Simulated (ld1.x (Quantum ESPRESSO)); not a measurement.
**Ru (Z = 44): PAW pseudisation with PBE, scalar-relativistic reference atom.**

The input file (ld1.x (Quantum ESPRESSO) 7.5):

```
&input
   title='Ru', zed=44., rel=1, dft='PBE', iswitch=3,
   config='[Kr] 4d7 5s0.75 5p0.25',
   nld=3, rlderiv=3.50, eminld=-2.0, emaxld=5.0, deld=0.02
 /
 &inputp
   pseudotype=3, lpaw=.true., tm=.true., lloc=-1, rcloc=1.95,
   nlcc=.true., new_core_ps=.true.,
   which_augfun='BESSEL', rmatch_augfun=1.95,
   file_pseudopw='Ru.UPF', file_wfcaegen='ae.wfc', file_wfcncgen='nc.wfc', file_beta='beta', file_chi='chi', file_wfcusgen='us.wfc'
 /
6
5S  1  0   0.75   0.00  2.45  3.20  0.0
5S  1  0   0.00   0.95  2.45  3.20  0.0
5P  2  1   0.25   0.00  2.30  2.95  0.0
5P  2  1   0.00   0.30  2.30  2.95  0.0
4D  3  2   7.00   0.00  2.10  2.25  0.0
4D  3  2   0.00   0.45  2.10  2.25  0.0
 &test
   configts(1)='4d7 5s0.75 5p0.25'
 /
```

Command:

```bash
ld1.x < Ru.in > Ru.out
```

The program printed (shortened: banner, matrices, multipoles, cross overlaps and the repeated all-electron block are left out):

```
Program LD1 v.7.5
     --------------------------- All-electron run ----------------------------

     Ru
     scalar relativistic calculation

     atomic number is 44.00
     dft =PBE   lsd =0 sic =0 latt =0  beta=0.20 tr2=1.0E-14
     Exchange-correlation= PBE
                           (   1   4   3   4   0   0   0)
     mesh =1233 r(mesh) = 101.06970 a.u. xmin = -7.00 dx = 0.01250
     1 Ry =  13.60569312 eV, c = 137.03599908

     n l     nl                  e(Ry)          e(Ha)          e(eV)
     1 0     1S 1( 2.00)     -1612.4165      -806.2082    -21938.0434
     2 0     2S 1( 2.00)      -231.8576      -115.9288     -3154.5838
     2 1     2P 1( 6.00)      -207.6538      -103.8269     -2825.2734
     3 0     3S 1( 2.00)       -40.8557       -20.4279      -555.8708
     3 1     3P 1( 6.00)       -32.9016       -16.4508      -447.6492
     4 0     4S 1( 2.00)        -5.6454        -2.8227       -76.8099
     4 1     4P 1( 6.00)        -3.4441        -1.7221       -46.8595
     3 2     3D 1(10.00)       -20.1049       -10.0524      -273.5407
     4 2     4D 1( 7.00)        -0.4138        -0.2069        -5.6300
     5 0     5S 1( 0.75)        -0.3339        -0.1670        -4.5433
     5 1     5P 1( 0.25)        -0.0850        -0.0425        -1.1566

     final scf error:  3.7E-15 reached in  33 iterations

     Etot =   -9061.449039 Ry,   -4530.724520 Ha, -123287.294878 eV

     Ekin =    9370.455085 Ry,    4685.227543 Ha,  127491.536311 eV
     Encl =  -21857.884235 Ry,  -10928.942117 Ha, -297391.665213 eV
     Eh   =    3692.702598 Ry,    1846.351299 Ha,   50241.778340 eV
     Exc  =    -266.722488 Ry,    -133.361244 Ha,   -3628.944316 eV

     normalization and overlap integrals

     s(1S/1S) =  1.000000  <r> =   0.0334  <r2> =    0.0015  r(max) =   0.0216
     s(2S/2S) =  1.000000  <r> =   0.1457  <r2> =    0.0250  r(max) =   0.1229
     s(2P/2P) =  1.000000  <r> =   0.1270  <r2> =    0.0197  r(max) =   0.0981
     s(3S/3S) =  1.000000  <r> =   0.4027  <r2> =    0.1856  r(max) =   0.3600
     s(3P/3P) =  1.000000  <r> =   0.4030  <r2> =    0.1888  r(max) =   0.3555
     s(4S/4S) =  1.000000  <r> =   1.0190  <r2> =    1.1773  r(max) =   0.9193
     s(4P/4P) =  1.000000  <r> =   1.1285  <r2> =    1.4618  r(max) =   0.9785
     s(3D/3D) =  1.000000  <r> =   0.3841  <r2> =    0.1767  r(max) =   0.3022
     s(4D/4D) =  1.000000  <r> =   1.6938  <r2> =    3.5956  r(max) =   1.2102
     s(5S/5S) =  1.000000  <r> =   3.3618  <r2> =   13.1049  r(max) =   2.7273
     s(5P/5P) =  1.000000  <r> =   5.3070  <r2> =   33.9645  r(max) =   3.9189

     ------------------------ End of All-electron run ------------------------

     --------------------- Generating PAW atomic setup --------------------

      Generating local potential from pseudized AE potential:
      Matching radius rcloc =   1.9500

      Local pseudo, rcloc= 1.946 Estimated cut-off energy=     6.64 Ry

      Computing core charge for nlcc:

       r > 1.11 : true rho core
      Core charge pseudized with two Bessel functions
      Integrated core pseudo-charge :  11.54
      Wfc-us  5S rcutus= 3.209  Estimated cut-off energy=     4.54 Ry
      Wfc-us  5S rcutus= 3.209  Estimated cut-off energy=     8.29 Ry
      Wfc-us  5P rcutus= 2.977  Estimated cut-off energy=     8.10 Ry
      Wfc-us  5P rcutus= 2.977  Estimated cut-off energy=     8.61 Ry
      Wfc-us  4D rcutus= 2.261  Estimated cut-off energy=    22.87 Ry
      Wfc-us  4D rcutus= 2.261  Estimated cut-off energy=    35.43 Ry

     Required augmentation: BESSEL   radius:    1.950000
     Suggested rho cutoff for augmentation:  25.57 Ry

     Estimated PAW energy = -289.082622 Ryd

     ------------------- End of pseudopotential generation -------------------

     Computing logarithmic derivative in   3.48017
     Computing logarithmic derivative in   3.48017
     Computing the partial wave expansion
     R is outside the sphere for l=    0 j= 0.00
     R is outside the sphere for l=    0 j= 0.00
     R is outside the sphere for l=    1 j= 0.00
     R is outside the sphere for l=    1 j= 0.00
     R is outside the sphere for l=    2 j= 0.00
     R is outside the sphere for l=    2 j= 0.00

     ---------------------- Testing the pseudopotential ----------------------

     Ru
     scalar relativistic calculation

     atomic number is 44.00   valence charge is  8.00
     dft = SLA  PW   PBX  PBC   lsd =0 sic =0 latt =0  beta=0.20 tr2=1.0E-14
     mesh =1233 r(mesh) = 101.06970 xmin = -7.00 dx = 0.01250

     n l     nl             e AE (Ry)        e PS (Ry)    De AE-PS (Ry)
     3 2     4D   1( 7.00)       -0.41380       -0.41380        0.00000
     1 0     5S   1( 0.75)       -0.33393       -0.33393        0.00000
     2 1     5P   1( 0.25)       -0.08501       -0.08501        0.00000

     eps = 2.7E-15  iter =  3

     Etot =   -9061.449039 Ry,   -4530.724520 Ha, -123287.294878 eV
     Etotps =  -289.082627 Ry,    -144.541314 Ha,   -3933.169517 eV

     Ekin =      77.693474 Ry,      38.846737 Ha,    1057.073565 eV
     Encl =    -131.183108 Ry,     -65.591554 Ha,   -1784.837109 eV
     Ehrt =      31.129490 Ry,      15.564745 Ha,     423.538291 eV
     Ecxc =    -266.722484 Ry,    -133.361242 Ha,   -3628.944264 eV
     (Ecc =     -18.956039 Ry,      -9.478019 Ha,    -257.910044 eV)

     ---------------------- End of pseudopotential test ----------------------
```

Note: ghost state, extra bound levels that the all-electron valence spectrum of the same l lacks: s at -26.6 eV. A true bound ghost makes a file unfit for plane-wave use.

Generation and configuration tests took about 2.4 s on one core of a shared server CPU.
